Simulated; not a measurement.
Reaction (formal hydrolysis of the Si–C bond): `C[SiH2]O[SiH2]F` + H₂O → `O[SiH2]O[SiH2]F` + CH₄

Gas-phase electronic energies from the program, PBE0-D4/def2-TZVP geometries. CCSD(T)/CBS adds triple-zeta CCSD(T) − MP2 to the extrapolated MP2 energy (def2 sets, frozen cores). This one scheme is used for every species. Functionals use def2-TZVPP. B3LYP here is the variant with VWN-RPA as its local correlation; programs differ in this. HSE06 is defined as in plane-wave codes. One conformer a species, not always the lowest.

| level | ΔE (kJ/mol) | difference from CCSD(T)/CBS |
| --- | --- | --- |
| LDA (SPW92) | -103.2 | 3.9 |
| PBE-D4 | -100.1 | 7.0 |
| revPBE-D4 | -97.7 | 9.4 |
| BLYP-D4 | -109.5 | -2.4 |
| B97M-V | -113.4 | -6.3 |
| PBE0-D4 | -102.0 | 5.1 |
| B3LYP-D4 | -111.2 | -4.1 |
| r2SCANh-D4 | -110.8 | -3.7 |
| r2SCAN0-D4 | -110.6 | -3.5 |
| HSE06-D4 | -102.0 | 5.1 |
| BHLYP-D4 | -115.7 | -8.6 |
| CAM-B3LYP-D4 | -114.6 | -7.5 |
| ωB97X-V | -109.0 | -1.9 |
| ωB97M-V | -109.0 | -1.9 |
| B2PLYP | -115.5 | -8.4 |
| PBE-QIDH | -108.4 | -1.3 |
| PBE | -103.0 | 4.1 |
| revPBE | -102.7 | 4.4 |
| BLYP | -114.9 | -7.8 |
| r2SCAN | -111.8 | -4.7 |
| PBE0 | -104.6 | 2.5 |
| B3LYP | -115.6 | -8.5 |
| r2SCANh | -111.7 | -4.6 |
| r2SCAN0 | -111.7 | -4.6 |
| HSE06 | -104.5 | 2.6 |
| BHLYP | -119.5 | -12.4 |
| CAM-B3LYP | -117.4 | -10.3 |
| LC-ωPBE | -106.6 | 0.5 |
| RPA@PBE/def2-TZVPP | -108.4 | -1.3 |
| HF/def2-SVP | -116.0 | -8.9 |
| MP2/def2-SVP | -110.4 | -3.3 |
| CCSD(T)/def2-SVP | -108.0 | -0.9 |
| MP2/def2-TZVPP | -111.3 | -4.2 |
| SCS-MP2/def2-TZVPP | -114.3 | -7.2 |
| CCSD/def2-TZVPP | -111.2 | -4.1 |
| MP2/def2-QZVPP | -110.0 | -2.9 |
| SCS-MP2/def2-QZVPP | -113.0 | -5.9 |
| HF/CBS(def2) | -126.0 | -18.9 |
| MP2/CBS(def2) | -108.7 | -1.6 |
| CCSD/CBS(def2) | -108.6 | -1.5 |
| CCSD(T)/CBS | -107.1 | 0 |

Largest T1 diagnostic among the species: 0.012.

Leaving LDA and LC-ωPBE aside and taking each functional with its dispersion term where it has one, the values spread over 18.0 kJ/mol, from BHLYP-D4 to revPBE-D4. From BLYP to BHLYP (50 % exact exchange), in def2-TZVPP and without D4, ΔE moves by −4.6 kJ/mol. In def2-TZVPP, CCSD(T) changes the Hartree–Fock value by +15.7 kJ/mol (the triples alone add +1.5 kJ/mol) and MP2 changes it by +14.2 kJ/mol.

CCSD(T)/CBS has its own doubt, a few kJ/mol and more with outer-core shells, so smaller differences from it don't rank the levels.

Wall-clock times of runs on species here (3 to 12 atoms): BLYP-D4/def2-TZVPP single point (4 runs), 0.2 to 3.8 s each on 2 to 4 threads; PBE0-D4/def2-TZVPP single point (4 runs), 0.2 to 6 s each on 2 to 4 threads; B3LYP-D4/def2-TZVPP single point (4 runs), 0.25 to 9 s each on 2 to 4 threads; CCSD(T)/def2-QZVPP single point (2 runs), 1.4 to 4.8 s each on 2 threads; PBE0-D4/def2-TZVP relaxation (4 runs), 0.8 s to 4 min each on 2 to 4 threads; CCSD(T)/def2-TZVPP single point (4 runs), 0.3 s to 6.1 min each on 2 to 4 threads. They ran on Arm Neoverse N1 or Arm Neoverse V1 (where recorded). Some hosts were shared, and the program was a development build.
